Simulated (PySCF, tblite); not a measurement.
A database entry of computed molecular properties. Lists by class give the value and the number of equivalent atoms.

```json
{
 "formula": "C5H13FSi2",
 "smiles": "C[SiH2]C[C@@H]1CC[Si@H]1F",
 "inchi": "InChI=1S/C5H13FSi2/c1-7-4-5-2-3-8(5)6/h5,8H,2-4,7H2,1H3/t5-,8+/m0/s1",
 "charge": 0,
 "multiplicity": 1,
 "geometry_level": "GFN2-xTB",
 "atoms_angstrom": [
  ["C", 3.03, 0.254, -0.008],
  ["Si", 1.699, 1.043, -1.107],
  ["C", 0.186, -0.106, -1.239],
  ["C", -0.441, -0.455, 0.105],
  ["C", -1.722, -1.326, 0.028],
  ["C", -2.585, -0.618, 1.094],
  ["Si", -1.383, 0.859, 1.121],
  ["F", -0.743, 1.225, 2.565],
  ["H", 3.316, -0.732, -0.365],
  ["H", 3.927, 0.866, 0.015],
  ["H", 2.682, 0.147, 1.016],
  ["H", 1.281, 2.329, -0.53],
  ["H", 2.235, 1.264, -2.459],
  ["H", -0.569, 0.364, -1.873],
  ["H", 0.473, -1.033, -1.744],
  ["H", 0.309, -0.965, 0.717],
  ["H", -2.178, -1.238, -0.958],
  ["H", -1.551, -2.383, 0.229],
  ["H", -3.615, -0.452, 0.788],
  ["H", -2.611, -1.175, 2.029],
  ["H", -1.752, 2.15, 0.573]
 ],
 "electronic_structure_code": "PySCF",
 "results": {
  "GFN2-xTB geometry": {
   "point_group": "C1",
   "rotational_constants_GHz": [2.073, 0.832, 0.689]
  },
  "PBE0/pcSseg-1 ground state and GIAO shieldings, non-relativistic": {
   "dipole_D": 1.69,
   "homo_eV": -7.81,
   "lumo_eV": 0.45,
   "shift_vs_computed_TMS_C_by_class_ppm": [
    [39.8, 1],
    [28.2, 1],
    [19.4, 1],
    [17.9, 1],
    [-8.5, 1]
   ],
   "shift_vs_computed_TMS_H_by_class_ppm": [
    [5.53, 1],
    [4.18, 1],
    [4.13, 1],
    [2.43, 1],
    [2.36, 1],
    [1.75, 1],
    [1.55, 1],
    [1.36, 1],
    [1.02, 1],
    [0.76, 1],
    [0.15, 3]
   ],
   "shielding_other_nuclei_by_class_ppm": [
    ["F", 349.4, 1],
    ["Si", 319.3, 1],
    ["Si", 395.8, 1]
   ],
   "charges_hirshfeld_e_by_atom": [-0.21, 0.34, -0.16, -0.11, -0.07, -0.17, 0.45, -0.21, 0.04, 0.04, 0.04, -0.08, -0.09, 0.03, 0.04, 0.04, 0.04, 0.04, 0.04, 0.04, -0.07]
  },
  "GFN2-xTB harmonic vibrations, gas phase": {
   "strongest_ir_bands_cm-1_km_per_mol_modes": [
    [547.8, 155.5, 1],
    [837.3, 271.4, 1],
    [846.0, 210.9, 1],
    [2197.5, 509.6, 1],
    [2206.9, 167.9, 1],
    [2372.5, 295.9, 1]
   ],
   "zpe_kcal_per_mol": 102.7
  }
 }
}
```

The dipole equals about 5.6 × 10⁻³⁰ C·m (1 D = 3.33564 × 10⁻³⁰ C·m). The rotational constants make it an asymmetric top with κ = (2B − A − C)/(A − C) = -0.79, nearer the prolate limit (−1). The zero-point energy, half the sum of the 57 harmonic wavenumbers, equals 35920 cm⁻¹ or 430 kJ/mol.

 NMR classes are plain means over equivalent atoms (diastereotopic ones count apart unless rotation or inversion swaps them), as if these changed places fast; in this geometry the members of some classes differ.

For the NMR shielding job (PBE0/pcSseg-1), time: 49 s; peak memory 0.96 GiB. Hardware: one thread, Arm Neoverse V1 (aarch64), on a shared host.

Conformer computed: `[CH3:1][SiH2:2][CH2:3][C@@H:4]1[CH2:5][CH2:6][Si@H:7]1[F:8]`: C1–Si2–C3–C4 58°, Si2–C3–C4–C5 177°.

One conformer stands for the species.
